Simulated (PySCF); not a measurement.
Screening by computed properties: pick the candidate that meets the target.

Each SMILES stands for a single optimised conformer of the isolated species, non-relativistic unless stated; the electronic structure was computed with PySCF and density fitting.

The conformers computed, where there is a choice (atom-mapped SMILES and torsion angles):
- `[CH3:1][O:2][C:3]([F:4])([F:5])[C@H:6]([F:7])[Cl:8]`: C1–O2–C3–F4 -57°, O2–C3–C6–F7 -176°
- `[CH2:1]=[CH:2][CH:3]([CH:4]=[CH2:5])/[CH:6]=[CH:7]\[C:8]([F:9])([F:10])[F:11]`: C1–C2–C3–C4 132°, C2–C3–C4–C5 -130°, C2–C3–C6–C7 117°, C6–C7–C8–F9 60°
- `[CH3:1][CH2:2]/[CH:3]=[CH:4]\[C:5]#[C:6][CH2:7][C:8]([F:9])([F:10])[F:11]`: C1–C2–C3–C4 -115°, C6–C7–C8–F9 -60°
- `[CH3:1][CH2:2][O:3][c:4]1[cH:5][cH:6][cH:7][o:8]1`: C1–C2–O3–C4 73°, C2–O3–C4–C5 -163°
- `[F:1][C:2]([F:3])=[C:4]([F:5])[C@@H:6]1[CH2:7][C@H:8]2[CH2:9][CH2:10][C@@H:11]12`: C2–C4–C6–C7 -130°
- `[CH3:1][Se:2][CH2:3][B:4]([CH3:5])[CH3:6]`: C1–Se2–C3–B4 -99°, Se2–C3–B4–C5 -91°
- `[CH3:1][O:2][C:3](=[O:4])[c:5]1[cH:6][cH:7][o:8][n:9]1`: C1–O2–C3–O4 0°, O2–C3–C5–C6 -179°

(1) Wanted: electronic spatial extent ⟨r²⟩ about the centre of nuclear charge below 990 bohr² (CAM-B3LYP/def2-SVPD) and lowest triplet excitation (Tamm–Dancoff) below 4.44 eV (TDA CAM-B3LYP/def2-SVPD), at PBE0-D3(BJ)/def2-SVP geometries. Which candidate meets both?
A. `FC([C@@H](Cl)F)(F)OC`
B. `FC(F)=C(F)[C@@H]1C[C@H]2CC[C@H]21`
C. `C=CC(C=C)/C=C\C(F)(F)F`
D. `CC/C=C\C#CCC(F)(F)F`
E. `C[Se]CB(C)C`
F. `CCOc1ccco1`

(2) Wanted: HOMO–LUMO gap below 8.4 eV (CAM-B3LYP/def2-SVPD) and static isotropic polarisability below 90 au (CAM-B3LYP/def2-SVPD), at PBE0-D3(BJ)/def2-SVP geometries. Which candidate meets both?
A. `FC(F)=C(F)[C@@H]1C[C@H]2CC[C@H]21`
B. `COC(F)(F)[C@H](F)Cl`
C. `CCOC1=CC=CO1`
D. `C(#C/C=C\CC)CC(F)(F)F`
E. `C(C(/C=C\C(F)(F)F)C=C)=C`
F. `BC1=CC=CC=C1`

(3) Wanted: HOMO energy between -10 eV and -9.3 eV (CAM-B3LYP/def2-SVPD) and smallest rotational constant below 1.3 GHz (PBE0-D3(BJ)/def2-SVP), at PBE0-D3(BJ)/def2-SVP geometries. Which candidate meets both?
A. `CCOC1=CC=CO1`
B. `COC(=O)C1=NOC=C1`
C. `FC(F)=C(F)[C@@H]1C[C@H]2CC[C@H]21`
D. `CC/C=C\C#CCC(F)(F)F`
E. `C=CC(C=C)/C=C\C(F)(F)F`
F. `CB(C)C[Se]C`
G. `COC(F)(F)[C@H](F)Cl`

Results:

(1) F. Computed values:
```
                          species  electronic spatial extent ⟨r²⟩ about the centre of nuclear charge  lowest triplet excitation (Tamm–Dancoff)
                       CCOc1ccco1                                                          984 bohr²                                   3.88 eV
                      C[Se]CB(C)C                                                          998 bohr²                                   4.50 eV
             FC([C@@H](Cl)F)(F)OC                                                         1083 bohr²                                   6.82 eV
           C=CC(C=C)/C=C\C(F)(F)F                                                         1903 bohr²                                   4.11 eV
FC(F)=C(F)[C@@H]1C[C@H]2CC[C@H]21                                                         1967 bohr²                                   4.38 eV
              CC/C=C\C#CCC(F)(F)F                                                         2424 bohr²                                   3.41 eV
```

(2) F. Computed values:
| species | HOMO–LUMO gap | static isotropic polarisability |
| --- | --- | --- |
| BC1=CC=CC=C1 | 7.79 eV | 84.6 au |
| C(#C/C=C\CC)CC(F)(F)F | 8.31 eV | 102.5 au |
| CCOC1=CC=CO1 | 8.47 eV | 76.8 au |
| C(C(/C=C\C(F)(F)F)C=C)=C | 9.12 eV | 99.5 au |
| FC(F)=C(F)[C@@H]1C[C@H]2CC[C@H]21 | 9.57 eV | 91.4 au |
| COC(F)(F)[C@H](F)Cl | 11.69 eV | 58.2 au |

(3) B. Computed values:
```csv
species,HOMO energy,smallest rotational constant
COC(F)(F)[C@H](F)Cl,-10.63 eV,1.068 GHz
COC(=O)C1=NOC=C1,-9.56 eV,0.876 GHz
C=CC(C=C)/C=C\C(F)(F)F,-9.00 eV,0.616 GHz
FC(F)=C(F)[C@@H]1C[C@H]2CC[C@H]21,-8.44 eV,0.564 GHz
CC/C=C\C#CCC(F)(F)F,-8.10 eV,0.449 GHz
CB(C)C[Se]C,-7.77 eV,1.330 GHz
CCOC1=CC=CO1,-7.13 eV,1.278 GHz
```

Wall times with 12 to 20 atoms in the input: TDDFT CAM-B3LYP/def2-SVPD (8 runs), 81 s to 7.1 min each; PBE0-D3(BJ)/def2-SVP geometry optimisation (7 runs), 77 s to 4.8 min each. They ran on 1 to 2 threads of various AMD EPYC and Intel Xeon processors (where recorded). The times give a sense of scale, and aren't a controlled comparison. Some hosts were shared, so the times are rough.
